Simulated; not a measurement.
Program: an electronic-structure code. Geometries: PBE0-D4/def2-TZVP. ΔE: electronic, gas phase. CCSD(T)/CBS is the MP2 limit (def2-TZVPP, def2-QZVPP) plus CCSD(T) − MP2 in def2-TZVPP, frozen cores. This one scheme is used for every species. Functionals use def2-TZVPP. Each species was taken in one conformer, which may not be the lowest.

Consider the ligand exchange at the Si–C bond: `C=C[SiH](F)C#N` + `BO` → `BO[SiH](F)C=C` + `C#N`.

| level | ΔE (kJ/mol) |
| --- | --- |
| PBE-D4 | -53.7 |
| r2SCAN-D4 | -62.9 |
| ωB97M-V | -65.6 |
| SCS-MP2/def2-TZVPP | -66.5 |
| CCSD/def2-TZVPP | -68.4 |
| SCS-MP2/def2-QZVPP | -67.9 |
| MP2/CBS(def2) | -67.0 |
| CCSD/CBS(def2) | -70.0 |

(1) What does CCSD(T)/CBS give? (An estimate is asked.)

Largest T1 diagnostic among the species: 0.014.

## Answers

(1) The calculation gave: -67.6 kJ/mol. The listed levels differ from it by 13.9, 4.7, 2.0, 1.1, -0.8, -0.3, 0.6, -2.4 kJ/mol.

From PBE to PBE0 (25 % exact exchange), in def2-TZVPP and without D4, ΔE moves by −5.5 kJ/mol. In def2-TZVPP, CCSD(T) changes the Hartree–Fock value by +11.3 kJ/mol (the triples alone add +2.3 kJ/mol) and MP2 changes it by +11.9 kJ/mol.

CCSD(T)/CBS has its own doubt, a few kJ/mol and more with outer-core shells, so smaller differences from it don't rank the levels.

Wall-clock times of runs on species here (3 to 12 atoms): PBE-D4/def2-TZVPP single point (4 runs), 0.35 to 2.9 s each; CCSD(T)/def2-TZVPP single point (4 runs), 0.6 s to 4.6 min each. They ran on 2 to 4 threads of Arm Neoverse V1 or Arm Neoverse V2 (where recorded). Some hosts were shared, and the program was a development build.
